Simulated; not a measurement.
A made-up structure of C₂H₂OTe, closed shell:

```
6
angstrom
O 0.2611 -2.0999 0.9462
C 0.4253 -1.0745 0.4399
C 0.5804 0.0857 -0.1443
Te -1.0788 0.7875 -1.1937
H -0.0222 -2.6272 1.7095
H -1.7072 1.6847 0.0613
```

It is relaxed with PBE-D4/def2-SVP and then PBE0-D4/def2-TZVP. Atoms count as bonded within 1.22 times the sum of their covalent radii (H–H: 0.88 Å). The end point is not checked to be a true minimum.

Question: Does its bonding change? (A judgement: the text doesn't fix the answer.)

Answer: By the calculation: No: no bond forms or breaks.

Where it ends: The first stage lowers the energy by 2.00 eV in 15 steps. It ends as C₂H₂OTe ([OH][C][C][TeH]):
O1  (0.815, -2.122, 1.261)
C2  (0.225, -1.204, 0.558)
C3  (-0.256, -0.301, -0.082)
Te4  (-1.020, 1.081, -1.324)
H5  (0.186, -2.809, 1.513)
H6  (-1.492, 2.111, -0.108)
(Å)

Labels in which every atom is bracketed show which atoms are joined, not bond orders.

For scale, one of the runs: PBE0-D4/def2-TZVP relaxation, 155 basis functions, launched by `dft run in.yaml --threads 2 --pin off --events-out ev --progress --plain --max-ram 4352MiB`. The run took about 21 s on 2 CPU threads of an Arm Neoverse V2 (shared host).
